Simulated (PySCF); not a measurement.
Several orderings of computed values.

Each SMILES stands for a single optimised conformer of the isolated species, non-relativistic unless stated; the electronic structure was computed with PySCF and density fitting.

Dipoles, sizes and rotational constants follow the conformer. The torsions of the flexible species, by atom-mapped SMILES:
- `[F:1][C:2]([F:3])([CH2:4][Cl:5])[Si@@H:6]1[CH2:7][SiH2:8][SiH2:9]1`: F1–C2–C4–Cl5 88°, F1–C2–Si6–C7 69°
- `[CH2:1]=[CH:2][P:3]([c:4]1[cH:5][cH:6][cH:7][o:8]1)[C:9]([F:10])([F:11])[F:12]`: C1–C2–P3–C4 -29°, C2–P3–C4–C5 -100°, C2–P3–C9–F10 48°
- `[SiH3:1][O:2][SiH2:3][O:4][SiH2:5][c:6]1[cH:7][cH:8][cH:9][s:10]1`: Si1–O2–Si3–O4 -3°, O2–Si3–O4–Si5 4°, Si3–O4–Si5–C6 130°, O4–Si5–C6–C7 -6°
- `[CH3:1][Si:2]1([PH2:3])[CH2:4][CH2:5]1`: H–P3–Si2–C1 -50°, H–P3–Si2–C1 42°
- `[F:1][SiH2:2][N:3]1[CH2:4][SiH2:5][C:6]12[CH2:7][CH2:8]2`: F1–Si2–N3–C4 35°
- `[CH3:1][P@@:2]1(=[O:3])[CH2:4][CH2:5][C@H:6]1[C:7]([F:8])([F:9])[F:10]`: C5–C6–C7–F8 -83°
- `[CH3:1][P@:2]1(=[O:3])[CH2:4][C@H:5]([C:6]([F:7])([F:8])[F:9])[CH2:10]1`: C4–C5–C6–F7 -55°
- `[CH2:1]=[CH:2]/[CH:3]=[CH:4]/[O:5][CH3:6]`: C1–C2–C3–C4 180°, C3–C4–O5–C6 0°
- `[CH3:1][SiH2:2][CH2:3][S:4][Si@@H:5]([Cl:6])[CH:7]1[CH2:8][CH2:9]1`: C1–Si2–C3–S4 55°, Si2–C3–S4–Si5 78°, C3–S4–Si5–Cl6 38°, S4–Si5–C7–C8 105°
- `[CH3:1][CH2:2][c:3]1[cH:4][cH:5][c:6]([O-:7])[s:8]1`: C1–C2–C3–C4 103°

Question: Rank by HOMO–LUMO gap, highest first (PBE0/pcSseg-1 at GFN2-xTB geometries).
A. `C[P@@]1(=O)CC[C@H]1C(F)(F)F`
B. `F[SiH2]N1C[SiH2]C12CC2`
C. `[SiH3]O[SiH2]O[SiH2]c1cccs1`
D. `[Si]1(P)(CC1)C`
E. `FC(F)(CCl)[Si@@H]1C[SiH2][SiH2]1`
F. `C=CP(c1ccco1)C(F)(F)F`
G. `C[P@]1(=O)C[C@H](C(F)(F)F)C1`

Answer: A (8.75 eV), G (8.61 eV), D (7.19 eV), E (6.71 eV), C (6.26 eV), F (6.10 eV), B (5.76 eV).

Q: Give the two extremes of that set in kcal/mol.

A: `F[SiH2]N1C[SiH2]C12CC2`: 133 kcal/mol; `C[P@@]1(=O)CC[C@H]1C(F)(F)F`: 202 kcal/mol.

Question: Rank by dipole moment, lowest first (PBE0/pcSseg-1 at GFN2-xTB geometries).
A. `C[P@@]1(=O)CC[C@H]1C(F)(F)F`
B. `F[SiH2]N1C[SiH2]C12CC2`
C. `C[Si]1(P)CC1`
D. `FC(F)(CCl)[Si@@H]1C[SiH2][SiH2]1`
E. `C=C/C=C/OC`
F. `[SiH3]O[SiH2]O[SiH2]c1cccs1`

Answer: F (0.67 D), D (1.05 D), E (1.24 D), C (1.56 D), B (2.53 D), A (3.72 D).

Question: Rank by smallest rotational constant, highest first (GFN2-xTB).
A. `[SiH3]O[SiH2]O[SiH2]c1cccs1`
B. `CCc1ccc([O-])s1`
C. `C1[C@H](C(F)(F)F)C[P@]1(=O)C`
D. `C(=C\C=C)/OC`
E. `FC(F)(CCl)[Si@@H]1C[SiH2][SiH2]1`
F. `C[SiH2]CS[Si@@H](Cl)C1CC1`

Answer: D (1.446 GHz), B (0.976 GHz), C (0.689 GHz), E (0.504 GHz), F (0.391 GHz), A (0.283 GHz).

Question: Rank by HOMO energy, highest first (PBE0/pcSseg-1 at GFN2-xTB geometries).
A. `C[Si]1(P)CC1`
B. `F[SiH2]N1C[SiH2]C12CC2`
C. `C[P@@]1(=O)CC[C@H]1C(F)(F)F`
D. `FC(F)(CCl)[Si@@H]1C[SiH2][SiH2]1`
E. `[SiH3]O[SiH2]O[SiH2]C1=CC=CS1`
F. `C=CP(C1=CC=CO1)C(F)(F)F`

Answer: B (-6.12 eV), A (-6.68 eV), F (-6.81 eV), E (-7.03 eV), D (-7.67 eV), C (-7.95 eV).

Q: Give the two extremes of that set in hartree.

A: `C[P@@]1(=O)CC[C@H]1C(F)(F)F`: -0.292 Eh; `F[SiH2]N1C[SiH2]C12CC2`: -0.225 Eh.

Cost: 10 timed runs behind this (PBE0/pcSseg-1 NMR shielding; inputs of 14 to 22 atoms) needed 10 s to 2.7 min of wall time each (median 46 s), on one thread of various Arm Neoverse and Intel Xeon processors (where recorded). Some hosts were shared with other jobs, which can slow a run.
